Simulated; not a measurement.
A geometry optimisation was started from the structure below. SbF5 (intended: SMILES [F][Sb]([F])([F])([F])[F]), every atom displaced at random, sigma 0.10 A.

```xyz
6

Sb     0.1631     0.0280     0.0022
F      1.1733    -0.7880     1.3176
F     -1.2743     0.7638    -1.0880
F      0.4543     1.6356     0.6725
F      0.7965    -0.5765    -1.6546
F     -1.3128    -1.0628     0.7503
```
Charge 0, spin multiplicity 1.

Method: B3LYP (VWN5)/def2-TZVP with def2 ECPs, restricted.

After 5 energy evaluations the energy has fallen by 17.5 kcal/mol and the intended bonds are there. The end point (D3h): minimum.

Final geometry:
Bonds (Å): Sb1–F2 1.874, Sb1–F3 1.874, Sb1–F4 1.864, Sb1–F5 1.864, Sb1–F6 1.864; angles (°): F2–Sb1–F3 180.0, F2–Sb1–F4 90.0, F2–Sb1–F5 90.0, F2–Sb1–F6 90.0, F3–Sb1–F4 90.0, F3–Sb1–F5 90.0, F3–Sb1–F6 90.0, F4–Sb1–F5 120.0, F4–Sb1–F6 120.0, F5–Sb1–F6 120.0.

Bonds are judged by distance (1.2 times the sum of covalent radii, 1.32 for bridging hydrogen, 1.5 where pieces are held stiffly; atoms across a flat four-ring of two O, N, S or halogen bridges, and doubly bridged s-block atoms, are not joined).
